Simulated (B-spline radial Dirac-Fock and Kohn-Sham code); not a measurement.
## Levels of muonic ²⁹⁰Mc

Nucleus: ²⁹⁰Mc, Gaussian distribution, rms radius 6.1036 fm (empirical formula).

Input file task.json (cfg lists n, l and occupation; rrms is the nuclear radius in fm):

```json
{"items": [{
  "Z": 115,
  "q": 0,
  "cfg": [[1, 0, 2], [2, 0, 2], [2, 1, 6], [3, 0, 2], [3, 1, 6], [3, 2, 10], [4, 0, 2], [4, 1, 6], [4, 2, 10], [4, 3, 14], [5, 0, 2], [5, 1, 6], [5, 2, 10], [5, 3, 14], [6, 0, 2], [6, 1, 6], [6, 2, 10], [7, 0, 2], [7, 1, 3]],
  "A": 290,
  "rrms": 6.1036,
  "do": "muonic",
  "nuclei": [[290, 290.196235, 6.1036, "empirical formula", "gauss"]]
}]}
```

Launch: `python xray2_run.py task.json out`

Level of theory: the Dirac equation of a negative muon with reduced mass in the field of a spherical finite nucleus, with the Uehling potential to all orders; nuclear polarisation, deformation, hyperfine structure, self-energy, higher-order vacuum polarisation, relativistic recoil and electron screening are left out; a radial atomic solver. For strongly deformed nuclei the low levels mix with nuclear rotations, which this model lacks.

```
level  binding (keV)  point nucleus, no QED (keV)  vacuum polarisation (keV)  ⟨r⟩ (fm)
1s1/2          16760                        48180                    103.281       7.0
2s1/2           6434                        12820                     37.325      18.8
2p1/2           8875                        12820                     60.467      11.9
2p3/2           8489                         9747                     55.791      12.5
3s1/2           3277                         5317                     15.857      37.4
3p1/2           4056                         5317                     22.164      28.3
3p3/2           3954                         4401                     21.068      29.1
3d3/2           4351                         4401                     25.613      21.7
3d5/2           4205                         4216                     23.323      22.8
```

Problem. By how much does the finite nuclear size lower the 1s binding energy?

Solution. By 31530 keV, 65.44 % of the point-nucleus value (point value plus vacuum polarisation less the binding energy). The 1s orbit has ⟨r⟩ = 7.0 fm.

Values without a named source are computed, but for edge energies of neutral atoms, which are taken from tables.
